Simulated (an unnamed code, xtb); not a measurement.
**C6H7FO2: 8 structures ranked**

8 gas-phase structures of C6H7FO2, from a drawn sample of its isomers (lower ones may exist). Each was relaxed with GFN2-xTB; where two conformers were screened, the lower at r2SCAN-D4/def2-SVP is listed:

A. `CC[C@@H]1C(=O)OC=C1F`, a singlet
B. `CC(=O)O/C=C/C=C\F`, a singlet
C. `C=C(C)[C@]1(F)CC(=O)O1`, a singlet
D. `O=C1COCC=C1CF`, a singlet
E. `O=C(O)C1=C[C@H](F)CC1`, a singlet
F. `C=C(F)/C=C/CC(=O)O`, a singlet
G. `CCC1=C(F)OC=CO1`, a singlet
H. `O=C1C=COCC[C@@H]1F`, a singlet

Question: Estimate their order in r2SCAN-D4/def2-SVP energy at these geometries, lowest first.

Answer: Calculated order at r2SCAN-D4/def2-SVP: E (0.0), A (14.5), F (16.2), C (18.6), B (23.0), H (26.2), D (28.7), G (48.9) kcal/mol.

Energies above the lowest of each column, in kcal/mol; the last columns are at PBE-D3(BJ)/def2-SVP geometries and were run for some of them only (a dash: not run or not comparable):

```json
{"structure": "E", "GFN2-xTB": "0.0", "HF/STO-3G": "5.1", "r2SCAN-D4/def2-SVP": "0.0", "PBE-D3(BJ)/def2-SVP": "0.0", "CCSD(T)/def2-SVP + ΔMP2/def2-TZVPP": "0.0"}
{"structure": "A", "GFN2-xTB": "2.5", "HF/STO-3G": "0.0", "r2SCAN-D4/def2-SVP": "14.5", "PBE-D3(BJ)/def2-SVP": "12.7", "CCSD(T)/def2-SVP + ΔMP2/def2-TZVPP": "17.7"}
{"structure": "F", "GFN2-xTB": "24.6", "HF/STO-3G": "47.6", "r2SCAN-D4/def2-SVP": "16.2", "PBE-D3(BJ)/def2-SVP": "15.3", "CCSD(T)/def2-SVP + ΔMP2/def2-TZVPP": "15.9"}
{"structure": "C", "GFN2-xTB": "19.3", "HF/STO-3G": "17.5", "r2SCAN-D4/def2-SVP": "18.6", "PBE-D3(BJ)/def2-SVP": "16.4", "CCSD(T)/def2-SVP + ΔMP2/def2-TZVPP": "–"}
{"structure": "B", "GFN2-xTB": "22.5", "HF/STO-3G": "40.7", "r2SCAN-D4/def2-SVP": "23.0", "PBE-D3(BJ)/def2-SVP": "–", "CCSD(T)/def2-SVP + ΔMP2/def2-TZVPP": "–"}
{"structure": "H", "GFN2-xTB": "20.5", "HF/STO-3G": "22.0", "r2SCAN-D4/def2-SVP": "26.2", "PBE-D3(BJ)/def2-SVP": "–", "CCSD(T)/def2-SVP + ΔMP2/def2-TZVPP": "–"}
{"structure": "D", "GFN2-xTB": "20.3", "HF/STO-3G": "18.1", "r2SCAN-D4/def2-SVP": "28.7", "PBE-D3(BJ)/def2-SVP": "–", "CCSD(T)/def2-SVP + ΔMP2/def2-TZVPP": "–"}
{"structure": "G", "GFN2-xTB": "24.4", "HF/STO-3G": "18.9", "r2SCAN-D4/def2-SVP": "48.9", "PBE-D3(BJ)/def2-SVP": "–", "CCSD(T)/def2-SVP + ΔMP2/def2-TZVPP": "–"}
```

CCSD(T)/def2-SVP + ΔMP2/def2-TZVPP puts E lowest of those it was run on; HF/STO-3G picks A. CCSD(T)/def2-SVP + ΔMP2/def2-TZVPP orders those it was run on as E (0.0), F (15.9), A (17.7) kcal/mol. Flexible structures stand in one conformer each, not always the lowest. Frequencies (GFN2-xTB) were run for A, E, F alone. ΔMP2 is the change of the MP2 energy from the smaller to the larger basis.

Over these structures GFN2-xTB departs from r2SCAN-D4/def2-SVP by 7.4 kcal/mol on average once a common shift is removed. The r2SCAN-D4/def2-SVP energy: about 3.9 s on a shared host (unnamed code).

Hardware used for the timed runs behind this: 4 threads of Arm Neoverse N1. The machines were shared, and the unnamed code was a development build.
